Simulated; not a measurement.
`BC[SiH2]N=C=C` + HCl → `C=C=N[SiH2]Cl` + `BC`  (ligand exchange at the Si–C bond)

Calculated with an electronic-structure code (gas phase, PBE0-D4/def2-TZVP geometries, no zero-point term in ΔE). CCSD(T)/CBS is the MP2 limit (def2-TZVPP, def2-QZVPP) plus CCSD(T) − MP2 in def2-TZVPP, frozen cores. This one scheme is used for every species. Functionals use def2-TZVPP. B3LYP here is the variant with VWN-RPA as its local correlation; programs differ in this. One conformer a species, not always the lowest.

```json
{"level": "PBE-D4", "ΔE (kJ/mol)": "-80.2", "difference from CCSD(T)/CBS": "3.0"}
{"level": "PBE0-D4", "ΔE (kJ/mol)": "-82.4", "difference from CCSD(T)/CBS": "0.8"}
{"level": "B3LYP-D4", "ΔE (kJ/mol)": "-86.1", "difference from CCSD(T)/CBS": "-2.9"}
{"level": "ωB97X-V", "ΔE (kJ/mol)": "-85.9", "difference from CCSD(T)/CBS": "-2.7"}
{"level": "B3LYP", "ΔE (kJ/mol)": "-91.4", "difference from CCSD(T)/CBS": "-8.2"}
{"level": "CCSD/def2-TZVPP", "ΔE (kJ/mol)": "-81.6", "difference from CCSD(T)/CBS": "1.6"}
{"level": "HF/def2-QZVPP", "ΔE (kJ/mol)": "-101.0", "difference from CCSD(T)/CBS": "-17.8"}
{"level": "SCS-MP2/def2-QZVPP", "ΔE (kJ/mol)": "-86.5", "difference from CCSD(T)/CBS": "-3.3"}
{"level": "HF/CBS(def2)", "ΔE (kJ/mol)": "-101.0", "difference from CCSD(T)/CBS": "-17.8"}
{"level": "MP2/CBS(def2)", "ΔE (kJ/mol)": "-85.7", "difference from CCSD(T)/CBS": "-2.5"}
{"level": "CCSD(T)/CBS", "ΔE (kJ/mol)": "-83.2", "difference from CCSD(T)/CBS": "0"}
```

Largest T1 diagnostic among the species: 0.013.

In def2-TZVPP, CCSD(T) changes the Hartree–Fock value by +21.5 kJ/mol (the triples alone add +2.2 kJ/mol) and MP2 changes it by +19.0 kJ/mol. The D4 term adds +5.3 kJ/mol with B3LYP and +3.2 kJ/mol with PBE0; it sums over pairs of atoms, weighted by their polarisabilities, and B3LYP, whose exchange is more repulsive, gets the larger term.

CCSD(T)/CBS has its own doubt, a few kJ/mol and more with outer-core shells, so smaller differences from it don't rank the levels.

Wall-clock times of runs on species here (2 to 14 atoms): PBE-D4/def2-TZVPP single point (4 runs), 0.25 to 3.8 s each on 2 to 4 threads; CCSD(T)/def2-QZVPP single point (2 runs), 0.95 to 6.5 s each on 2 threads, plus one NVIDIA H100 GPU for one of the runs; PBE0-D4/def2-TZVP relaxation (4 runs), 0.65 s to 1.7 min each on 2 to 4 threads; CCSD(T)/def2-TZVPP single point (4 runs), 0.25 s to 19 min each on 2 to 4 threads. They ran on Arm Neoverse V1 or Intel Xeon Platinum 8488C (where recorded). Some hosts and some GPUs were shared with other jobs. The program was a development build.
